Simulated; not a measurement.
Polarisability of the radium ion Ra8+, [Hg], at imaginary frequency. All-electron calculation, non-relativistic Kohn-Sham, LB94 model potential, spin-polarised, spherical densities, point nucleus; relativity is left out, which matters for an element this heavy. Program: a radial shooting solver on a logarithmic mesh with Libxc functionals. Response by self-consistent Sternheimer equations with the Hartree and adiabatic LDA kernel.

w (hartree),alpha1(iw) (bohr^3),alpha2(iw) (bohr^5)
0.00266,4.653,7.106
0.0143,4.651,7.105
0.0360,4.642,7.102
0.0697,4.612,7.091
0.118,4.538,7.064
0.186,4.382,7.004
0.280,4.091,6.879
0.413,3.623,6.633
0.605,2.990,6.173
0.892,2.299,5.380
1.35,1.680,4.196
2.12,1.171,2.795
3.59,0.7155,1.543
6.94,0.3173,0.6449
17.5,0.08405,0.1427

Static values: alpha1 = 4.653 bohr^3 (0.6895 angstrom^3; uncoupled 8.850), alpha2 = 7.106 bohr^5, alpha3 = 25.82 bohr^7. C6 = 16.53, C8 = 161.8, triple-dipole C9 = 49.68 atomic units. One-pole (London) frequency 4 C6 / (3 alpha1^2) = 1.018 hartree, against 4.385 for minus the highest occupied eigenvalue.

Time and hardware: the calculation behind this took 1.8 s of wall time on one thread (processor not recorded).
